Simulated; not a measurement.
Values are calculated unless marked as measured or tabulated.
Kinetic energies: the exact non-interacting value of the Kohn-Sham orbitals and orbital-free approximations, as 100 (|E| - |E exact|)/|E exact|, negative where the magnitude is too small. Species: Hf57+ [Ne] 3s2 3p3; Ti4+ [Ar]. Code: a radial shooting solver on a logarithmic mesh with Libxc functionals. Model: non-relativistic Kohn-Sham, exchange-only B88, spin-polarised, spherical densities, point nucleus. Every spin shell is full or empty, so the densities are truly spherical. Functionals are evaluated on that one density, not self-consistently.

| functional | Hf57+ | Ti4+ |
|---|---|---|
| exact (hartree) | 10839.5 | 845.172 |
| Thomas-Fermi | -6.62 | -6.87 |
| von Weizsacker | -50.05 | -44.63 |
| TF + vW | +43.33 | +48.50 |
| TF + vW/9 | -1.07 | -0.71 |
| TF + vW/5 | +3.37 | +4.21 |
| LC94 | -0.35 | +0.02 |
| APBEK | -0.27 | +0.13 |
| revAPBEK | -0.02 | +0.43 |
| Perdew 92 | -1.06 | -0.70 |
| Pearson | -1.64 | -1.41 |
| LKT | +23.70 | +27.10 |
| PG1 | +18.86 | +21.73 |
| DePristo-Kress | -0.44 | -0.03 |
| Ernzerhof | -0.58 | -0.20 |

Cost: of two timed runs behind this, the shorter took 0.07 s of wall time and the longer 0.08 s, on one thread (processor not recorded).
